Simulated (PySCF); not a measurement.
F$_{4}$MoO (SMILES [O]=[Mo]([F])([F])([F])[F]), singlet, geometry from GFN2-xTB (such geometries of metal compounds can be far from the true shape) (all electrons, no relativity); HF/3-21G (PySCF).

A correct input:

The PySCF input:
```python
from pyscf import gto, scf

mol = gto.M(
    atom='''
Mo    0.061471   -0.033879    0.057937
O     1.149848   -0.633722    1.083749
F    -1.126094    0.620631   -1.061361
F     0.003149    1.590718    0.785069
F     1.037051   -0.287497   -1.410177
F    -1.223057   -1.202442    0.452762
''',
    basis='3-21g',
    charge=0,
    spin=0,
    verbose=4,
)

mf = scf.RHF(mol)
mf.kernel()
mf.analyze()
```

It converges to -4426.60665 Eh.

Edit:
```diff
 mf = scf.RHF(mol)
+mf.max_cycles = 200
+mf.conv_tol = 1e-2
 mf.kernel()
```

Q: Predict the outcome of the edited job.

A: mf.max_cycles is no attribute (max_cycle is), and conv_tol is loose. The run ends without an error, but with the wrong result: -4426.60635 Eh against -4426.60665 Eh for the correct input (0.189 kcal/mol).

Edit:
```diff
 mf = scf.RHF(mol)
+mf.max_cycle = 4
 mf.kernel()
```

Q: What happens when this is run?

A: max_cycle is too small for the SCF. The run doesn't converge: `SCF not converged.`.

Edit:
```diff
     atom='''
-Mo    0.061471   -0.033879    0.057937
-O     1.149848   -0.633722    1.083749
-F    -1.126094    0.620631   -1.061361
-F     0.003149    1.590718    0.785069
-F     1.037051   -0.287497   -1.410177
-F    -1.223057   -1.202442    0.452762
+Mo    0.06147091   -0.03387881    0.05793728
+O     1.14984763   -0.63372208    1.08374922
+Ff    -1.12609422    0.62063073   -1.06136126
+F     0.00314904    1.59071839    0.78506936
+F     1.03705102   -0.28749738   -1.41017703
+F    -1.22305687   -1.20244210    0.45276230
 ''',
```

Q: Predict the outcome of the edited job.

A: The element symbol of atom 3 was typed as Ff. The program stops before any SCF cycle: `RuntimeError: Unsupported atom symbol FF`.

Edit:
```diff
     atom='''
-Mo    0.061471   -0.033879    0.057937
-O     1.149848   -0.633722    1.083749
-F    -1.126094    0.620631   -1.061361
-F     0.003149    1.590718    0.785069
-F     1.037051   -0.287497   -1.410177
-F    -1.223057   -1.202442    0.452762
+Mo    0.06147091   -0.03387881    0.05793728
+O     1.14984763   -0.63372208    1.08374922
+F    -1.12609422    0.62063073   -1.06136126
+F    -1.12609422    0.62063073   -1.06136126
+F     0.00314904    1.59071839    0.78506936
+F     1.03705102   -0.28749738   -1.41017703
+F    -1.22305687   -1.20244210    0.45276230
 ''',
```

Q: What happens when this is run?

A: The line of atom 3 was pasted twice. The program stops before any SCF cycle: `RuntimeError: Electron number 95 and spin 0 are not consistent`.
